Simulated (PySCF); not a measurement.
Molecule: metadifluorobenzene (SMILES Fc1cccc(F)c1).

Bonds (- single, = double, # triple, : aromatic): F1-C2 1.330 Å, C2:C3 1.390 Å, C3:C4 1.394 Å, C4:C5 1.393 Å, C5:C6 1.390 Å, C6-F7 1.330 Å, C6:C8 1.390 Å, C8:C2 1.390 Å. C3 carries H9; C4 carries H10; C5 carries H11; C8 carries H12.

Geometry PBE0-D3(BJ)/def2-SVP throughout; GIAO in PySCF, gas phase, one conformer, non-relativistic; equivalent atoms averaged; functional PBE0.

**Question.** How do the absolute shieldings σ depend on the basis set? (ppm; last column core-seconds on shared hosts with different chips, so compare them loosely)

**Answer.** 
```
    basis set  functions  F1/F7  C2/C6     C4  C3/C5     C8    H10  H9/H11    H12  core-s
       STO-3G         44  314.9  106.0  122.2  135.7  138.9  25.66   26.17  26.18     4.9
     pcSseg-0         80  276.4   12.6   51.8   70.4   75.8  25.33   25.95  26.09     5.1
        6-31G         80  291.8   39.8   72.8   89.6   95.0  25.22   25.82  26.02     9.9
       6-31G*        120  299.7   37.5   69.4   88.6   94.4  24.67   25.39  25.61      16
      cc-pVDZ        132  296.4   33.5   66.5   86.6   93.0  24.08   24.64  24.80      12
     def2-SVP        132  301.0   30.8   64.7   85.0   91.5  24.16   24.71  24.77      11
     pcSseg-1        156  283.2   13.1   48.3   68.7   75.8  23.86   24.33  24.42      15
  aug-cc-pVDZ        220  301.5   33.3   66.1   85.8   92.4  23.88   24.39  24.47      26
6-311+G(2d,p)        240  288.5   17.3   52.7   72.7   79.4  24.03   24.54  24.62      40
    def2-TZVP        272  287.6   14.8   50.8   71.9   79.0  23.97   24.56  24.68      35
      cc-pVTZ        296  286.8   16.8   52.3   73.3   80.5  23.83   24.39  24.53      41
     IGLO-III        320  286.6    8.8   44.9   66.0   72.9  23.90   24.40  24.47      43
```

**Question.** Which nucleus moves most, in ppm?

**Answer.** C2/C6 (aromatic carbon bearing fluorine): from 8.8 ppm with IGLO-III to 106.0 ppm with STO-3G. The smallest spread is 1.76 ppm, at H12. Proton shifts span only some 12 ppm, so a few tenths of a ppm matter as much there as several ppm in carbon.

**Question.** Taking the largest basis, IGLO-III (320 functions), as the yardstick, rank the others by their worst heavy-atom deviation.

**Answer.** pcSseg-1 4.3 ppm (156 functions), def2-TZVP 6.1 ppm (272 functions), cc-pVTZ 8.0 ppm (296 functions), 6-311+G(2d,p) 8.6 ppm (240 functions), pcSseg-0 10.2 ppm (80 functions), def2-SVP 22.0 ppm (132 functions), aug-cc-pVDZ 24.5 ppm (220 functions), cc-pVDZ 24.7 ppm (132 functions), 6-31G* 28.7 ppm (120 functions), 6-31G 31.0 ppm (80 functions), STO-3G 97.3 ppm (44 functions).

A small basis that lands close on one nucleus may do so by chance; judge by the trend and by all nuclei.
